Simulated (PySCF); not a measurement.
Cl2Se, charge -1, doublet, at a GFN2-xTB geometry (a state made from the parent by changing its charge; the spin is typed, not shown lowest); CAMB3LYP/6-31G, TDA in PySCF.

A correct input:

PySCF was given this input:
```python
from pyscf import gto, scf, dft, tdscf

mol = gto.Mole()
mol.atom = '''
    Se    0.144642    0.080171    0.831981
    Cl    0.987355    1.256571   -0.745873
    Cl   -1.276639   -1.416913   -0.918090
'''
mol.basis = '6-31g'
mol.charge = -1
mol.spin = 1
mol.verbose = 3
mol.build()

mf = dft.UKS(mol)
mf.xc = 'camb3lyp'
mf.kernel()
td = mf.TDA()
td.nstates = 5
td.kernel()
td.analyze()
```

It converges to -3321.73029 Eh.

Edit:
```diff
 '''
-mol.basis = '6-31g'
+mol.basis = 'sto-3g'
 mol.charge = -1
```

### Question
What happens when this is run?

### Answer
A minimal basis was used for excited states. The run ends without an error and gives excitation energies of 2.14, 2.73, 2.84, 2.95, 3.09 eV, where the correct input gives 1.51, 1.97, 2.06, 2.61, 2.79 eV.

Edit:
```diff
 td.nstates = 5
+td.analyze()
 td.kernel()
-td.analyze()
```

### Question
Predict the outcome of the edited job.

### Answer
td.analyze() was called ahead of td.kernel(). The run stops with an error: `TypeError: unsupported operand type(s) for *: 'NoneType' and 'float'`.

Edit:
```diff
 mf.kernel()
-td = mf.TDA()
+td = mf.TDDFT_TDA()
 td.nstates = 5
```

### Question
What does the program do after this edit?

### Answer
The class name is misspelt. The run stops with an error: `AttributeError: 'UKS' object has no attribute 'TDDFT_TDA'`.
